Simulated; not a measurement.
Polarisability of neutral lawrencium, [Rn] 5f14 7s2 7p1, at imaginary frequency. All-electron calculation, scalar-relativistic Kohn-Sham, LDA (Slater exchange, VWN5 correlation), spin-unpolarised, spherical densities, finite nucleus; Fermi nuclear charge, rms radius 5.95 fm (estimated from 0.836 A^(1/3) + 0.57 fm). Program: a radial shooting solver on a logarithmic mesh with Libxc functionals. Response by self-consistent Sternheimer equations with the Hartree and adiabatic LDA kernel, the relativistic mass of each level held fixed and spin-orbit coupling left out.

| w (hartree) | alpha1(iw) (bohr^3) |
|---|---|
| 0.00266 | 181.5 |
| 0.0143 | 176.5 |
| 0.0360 | 154.3 |
| 0.0697 | 116.6 |
| 0.118 | 80.36 |
| 0.186 | 52.60 |
| 0.280 | 33.16 |
| 0.413 | 20.50 |
| 0.605 | 12.70 |
| 0.892 | 7.950 |
| 1.35 | 4.930 |
| 2.12 | 2.882 |
| 3.59 | 1.471 |
| 6.94 | 0.5720 |
| 17.5 | 0.1276 |

Static values: alpha1 = 181.7 bohr^3 (26.92 angstrom^3; uncoupled 187.5). C6 = 2680, triple-dipole C9 = 328000 atomic units. One-pole (London) frequency 4 C6 / (3 alpha1^2) = 0.108 hartree, against 0.073 for minus the highest occupied eigenvalue. Recommended static value: 320 bohr^3 (Schwerdtfeger and Nagle, 2023 table).

Beside tabulated values, note that spin-unpolarised runs miss the spin-polarisation part of the exchange energy of open shells.

The calculation behind this took 1.9 s of wall time on one thread (processor not recorded).
